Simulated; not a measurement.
`C[Si](F)(Cl)C#N` + H₂ → `C#N` + `C[SiH](F)Cl` at 700 K and 1 bar (hydrogenolysis of a C–Si bond).

Calculated with an electronic-structure code (gas phase, PBE0-D4/def2-TZVP geometries, no zero-point term in ΔE). CBS: MP2 limit from def2 TZ/QZ plus the TZ coupled-cluster correction, frozen cores. This one scheme is used for every species.

| species | CCSD(T)/CBS energy (Eh) | H − E (kJ/mol) | S (J/(mol·K)) |
| --- | --- | --- | --- |
| `C[Si](F)(Cl)C#N` | -981.39630 | 210.9 | 478.8 |
| H₂ | -1.17544 | 46.8 | 155.3 |
| `C#N` | -93.32098 | 68.7 | 235.2 |
| `C[SiH](F)Cl` | -889.24457 | 194.0 | 410.2 |

H − E and S are ideal-gas, rigid-rotor, harmonic terms from PBE0-D4/def2-TZVP, for one conformer and one mirror image of each species. For small species the MP2-based limit differs from directly extrapolated CCSD(T) by up to some mEh (0.8 for H₂); such offsets cancel only in part. 1 Eh = 2625.50 kJ/mol, R = 8.31446 J/(mol·K).

Task: By hand: ΔE, ΔH, ΔS and ΔG.

Result: ΔE = (-93.32098) + (-889.24457) − (-981.39630) − (-1.17544) = 0.00619 Eh = 16.3 kJ/mol. Δ(H − E) = 68.7 + 194.0 − 210.9 − 46.8 = 5.0, so ΔH = 21.3 kJ/mol. ΔS = 235.2 + 410.2 − 478.8 − 155.3 = 11.3 J/(mol·K). ΔG = 21.3 − 700 × (11.3)/1000 = 13.4 kJ/mol.

Task: By hand: the equilibrium constant, and the temperature at which ΔG would vanish if ΔH and ΔS stayed fixed.

Result: log₁₀ K = −ΔG/(RT ln 10) = -1.0. ΔG = 0 at ΔH/ΔS = 1885 K, though so small a ΔS makes that figure unsure.

TΔS isn't small against ΔH here. A doubt of 5 kJ/mol in ΔE shifts log₁₀ K by 0.4 here. Other conformers and mirror images would add mixing entropy, several J/(mol·K) or more a flexible species. These are equilibria of isolated gas molecules and say nothing of rates. Largest T1 diagnostic: 0.014 (customary marks: 0.02 for closed shells, 0.045 for open ones).

Wall-clock times of runs on species here (2 to 9 atoms): PBE0-D4/def2-TZVP relaxation (4 runs), 0.15 to 25 s each on 2 threads, plus one NVIDIA H100 GPU for one of the runs; PBE0-D4/def2-TZVP vibrational analysis (4 runs), 0.15 s to 1.8 min each on 2 threads, plus one NVIDIA H100 GPU for one of the runs. The processor was AMD EPYC 7R13 (where recorded). Some hosts and some GPUs were shared with other jobs. The program was a development build.
